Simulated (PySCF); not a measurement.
A side-by-side comparison of computed properties.

First species: C8H15P.
SMILES with atom numbers: `[CH3:1][C:2]#[C:3][P:4]([CH3:5])[C:6]([CH3:7])([CH3:8])[CH3:9]` (hydrogens: H10, H11, H12 on C1; H13, H14, H15 on C5; H16, H17, H18 on C7; H19, H20, H21 on C8; H22, H23, H24 on C9)

Second species: C₄H₁₄SSi₂.
SMILES: `C[SiH2]SCCC[SiH3]`

Levels: PBE0/pcSseg-1 for dipole moment, HOMO energy, LUMO energy and HOMO–LUMO gap; GFN2-xTB for rotational constant A and rotational constant C. Geometries: GFN2-xTB. All species are isolated and taken at one optimised geometry, non-relativistic unless stated; the electronic structure was computed with PySCF and density fitting.

The conformers computed, where there is a choice (atom-mapped SMILES and torsion angles):
- `[CH3:1][C:2]#[C:3][P:4]([CH3:5])[C:6]([CH3:7])([CH3:8])[CH3:9]`: C3–P4–C6–C7 66°
- `[CH3:1][SiH2:2][S:3][CH2:4][CH2:5][CH2:6][SiH3:7]`: C1–Si2–S3–C4 97°, Si2–S3–C4–C5 -66°, S3–C4–C5–C6 -57°, C4–C5–C6–Si7 -64°

Task: Which of the two has the higher HOMO energy, and by how much?

Result: The first: -6.30 eV against -6.74 eV, a difference of 0.44 eV.

Task: Which of the two has the higher dipole moment, and by how much?

Result: The second: 2.17 D against 1.61 D, a difference of 0.56 D.

Task: Which of the two has the higher rotational constant A, and by how much?

Result: The second: 2.527 GHz against 1.980 GHz, a difference of 0.547 GHz.

Task: Which has the higher LUMO energy?

Result: The second: 0.58 eV against 0.51 eV, a difference of 0.07 eV.

Task: Which of the two has the higher rotational constant C, and by how much?

Result: The first: 0.750 GHz against 0.623 GHz, a difference of 0.127 GHz.

Task: Which has the higher HOMO–LUMO gap?

Result: The second: 7.32 eV against 6.81 eV, a difference of 0.51 eV.

On the first: The dipole equals about 5.4 × 10⁻³⁰ C·m (1 D = 3.33564 × 10⁻³⁰ C·m). A dipole of 1.61 D is allowed in C1, and pure rotational transitions are dipole-allowed.

On the second: In atomic units the dipole is 0.86 e·bohr (1 au = 2.5417 D). A dipole of 2.17 D is allowed in C1, and pure rotational transitions are dipole-allowed.

Of two timed runs behind this (PBE0/pcSseg-1 NMR shielding; inputs of 21 to 24 atoms), the shorter needed 49 s of wall time and the longer 1.9 min, on one thread of Arm Neoverse N1 or Arm Neoverse V2. The hosts were shared with other jobs, which can slow a run.
